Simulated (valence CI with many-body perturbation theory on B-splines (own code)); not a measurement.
**Cf34+ in three bases**

Computed by configuration interaction combined with many-body perturbation theory (CI+MBPT): four valence electrons over a frozen Dirac-Fock core [Kr] 4d10 4f14, radial functions for each j: 9 s, 9 p, 8 d, 6 f, 3 g, 1 h, with the one-electron correlation potential Σ1, the two-electron term Σ2, the three-electron term Σ3, Breit, model QED; selected CI, second order for the rest, scaled by the run's own slope (own B-spline code, finite nucleus).

The last digits are not significant, and no measured levels were compared; by estimate large intervals hold to a few tenths of a per cent, small ones and those within an open d or f shell to about a per cent. The list stops below the first excitations out of the core.

The reference run has the lowest level (5s^2 5p1/2^2) J=0 and an ionisation energy of 1260.59 eV. Its largest variational space holds 15094 state functions.

Levels are named by their leading jj configuration (3d3/2^4 stands for four electrons in 3d with j = 3/2), which in mixed levels can hold well under half, so a name can repeat and another be missing.

Changed runs:
A. basis 6 s, 6 p, 5 d, 3 f, 1 g
B. basis 5 s, 5 p, 4 d, 2 f

Excitation energies of the reference run in cm⁻¹, and shifts in cm⁻¹:

```
                 Level  Reference       A      B
(5s^2 5p1/2 5p3/2) J=1     843509    -149   -397
(5s^2 5p1/2 5p3/2) J=2     866909     -59    -46
(5s 5p1/2^2 5p3/2) J=2    1483010    -172   -334
(5s 5p1/2^2 5p3/2) J=1    1560560     -33   +112
    (5s^2 5p3/2^2) J=2    1729120    -168   -316
    (5s^2 5p3/2^2) J=0    1780200     -46   +113
Ionisation energy (eV)    1260.59  -0.048  -0.13
```

Cost: 3 timed runs behind this took 55 to 85 s of wall time each, on one thread of Intel Xeon Platinum 8559C (Emerald Rapids). The hosts were shared with other jobs.
